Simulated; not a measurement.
C5H2O5PW, that is [W(PH2)(CO)5]- with one electron fewer, relaxed as a doublet with UKS PBE-D4/def2-SVP, starting from the PBE-D4/def2-SVP geometry of the charge -1 singlet. Force threshold 0.03 eV/Å.

In the def2 sets W takes a core potential; there is no spin–orbit coupling.

Start:

```xyz
14

W     0.083    0.262    0.279
P    -0.169   -0.755   -2.210
H     0.440   -2.052   -1.991
H    -1.493   -1.333   -2.089
C     0.253    0.973    2.142
O     0.346    1.374    3.246
C     1.995   -0.487    0.239
O     3.077   -0.927    0.173
C    -1.848    0.922    0.052
O    -2.948    1.282   -0.120
C    -0.622   -1.587    0.838
O    -1.025   -2.653    1.098
C     0.763    2.002   -0.571
O     1.147    2.981   -1.085
```

| step | energy (eV) | largest force component (eV/Å) | SCF passes |
| --- | --- | --- | --- |
| 1 | -26535.8826 | 2.085 | 27 |
| 2 | -26536.2758 | 0.881 | 31 |
| 3 | -26536.3439 | 0.426 | 32 |
| 4 | -26536.3746 | 0.282 | 26 |
| 5 | -26536.3910 | 0.432 | 25 |
| 6 | -26536.3938 | 0.141 | 24 |
| 7 | -26536.3949 | 0.070 | 24 |
| 8 | -26536.3953 | 0.068 | 24 |
| 9 | -26536.3956 | 0.028 | 23 |

Force components are those of the run's own axes.

End:

| atom | x (Å) | y (Å) | z (Å) |
| --- | --- | --- | --- |
| W1 | 0.078 | 0.234 | 0.172 |
| P2 | -0.238 | -0.914 | -2.018 |
| H3 | 0.490 | -2.109 | -2.327 |
| H4 | -1.537 | -1.357 | -2.429 |
| C5 | 0.242 | 0.933 | 2.079 |
| O6 | 0.323 | 1.301 | 3.179 |
| C7 | 2.011 | -0.494 | 0.197 |
| O8 | 3.092 | -0.914 | 0.189 |
| C9 | -1.861 | 0.926 | 0.009 |
| O10 | -2.952 | 1.304 | -0.104 |
| C11 | -0.612 | -1.539 | 1.008 |
| O12 | -0.994 | -2.518 | 1.492 |
| C13 | 0.782 | 2.059 | -0.546 |
| O14 | 1.177 | 3.087 | -0.902 |

By distances, no bond broke or formed. The bond that changes most is W1–P2, from 2.70 to 2.49 Å (atoms count from 1).

No frequencies were taken in this run, so the end may be a saddle point.

It took 49 s on 4 threads of Arm Neoverse V1 on a shared host.
